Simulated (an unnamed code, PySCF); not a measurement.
This PySCF input computes a r2SCAN/def2-TZVPD energy:

```python
from pyscf import gto, scf, dft

mol = gto.M(
    atom='''
    O    -1.30085969    0.30750710   -0.33363976
    Si   -0.01204795   -0.25359528    0.39826445
    O     1.32194361    0.13628463   -0.36332304
    ''',
    basis='def2-tzvpd',
    charge=0,
    spin=2,
    verbose=4,
)

mf = dft.UKS(mol, xc='r2scan').density_fit(auxbasis='def2-universal-jkfit')
mf.grids.level = 4
mf.conv_tol = 1e-9
mf.max_cycle = 100
mf.max_memory = 1500
mf.kernel()
if not mf.converged:
    mf = mf.newton()
    mf.kernel(mf.make_rdm1())
for _ in range(2):
    mo, _, stable, _ = mf.stability(return_status=True)
    if stable:
        break
    mf.kernel(mf.make_rdm1(mo, mf.mo_occ))
mf.analyze()
```

Task: Write the same calculation for the unnamed code and say what it gives.

Result: 
Unnamed-code input:
```yaml
crystal:
  periodic: [false, false, false]
  atoms:
    - {symbol: O, position_ang: [-1.30085969, 0.30750710, -0.33363976]}
    - {symbol: Si, position_ang: [-0.01204795, -0.25359528, 0.39826445]}
    - {symbol: O, position_ang: [1.32194361, 0.13628463, -0.36332304]}
basis:
  gaussian:
    orbitals: def2-TZVPD
hamiltonian:
  xc: {name: r2SCAN}
magnetization: {spin_polarized: true, initial_magnetization: 2}
output: {forces: true}
```
It gives -439.85614 Eh, and PySCF -439.85620 Eh, a difference of 0.05 mEh, from the treatment of integrals and grids.
